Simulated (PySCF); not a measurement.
As2F4Ga2H4, neutral, multiplicity 1. Atoms are numbered in the order given.

```xyz
12

Ga     0.6926    -1.3213     0.0155
Ga    -0.6926     1.3213     0.0155
As    -0.4073    -3.4341    -0.0830
H      0.2548    -3.8138     1.2391
H     -1.6052    -2.8137     0.6291
F      2.4104    -0.9832     0.0278
F      0.0000     0.0000    -1.2140
As     0.4073     3.4341    -0.0830
H     -0.2548     3.8138     1.2391
H      1.6052     2.8137     0.6291
F      0.0000     0.0000     1.2449
F     -2.4104     0.9832     0.0278
```
Charge 0, spin multiplicity 1.

Coordinates come from a PBE0-D3(BJ)/def2-SVP optimisation. The isomer is the one that the SMILES or the coordinates give; other isomers of the formula were not compared.

All values below come from r2SCAN/def2-SVP run with PySCF.

Symmetry labels are those of the subgroup C2 that the program uses (full group C2).

Computed valence orbital energies around the gap with their symmetry:
```
orbital  symmetry  energy (eV)
-------  --------  -----------
HOMO−7          A        -9.38
HOMO−6          A        -9.28
HOMO−5          B        -9.23
HOMO−4          B        -9.14
HOMO−3          A        -8.68
HOMO−2          B        -8.54
HOMO−1          A        -7.60
HOMO            B        -7.36
LUMO            A        -1.82
LUMO+1          B        -1.00
LUMO+2          A        -0.83
LUMO+3          B        -0.60
```
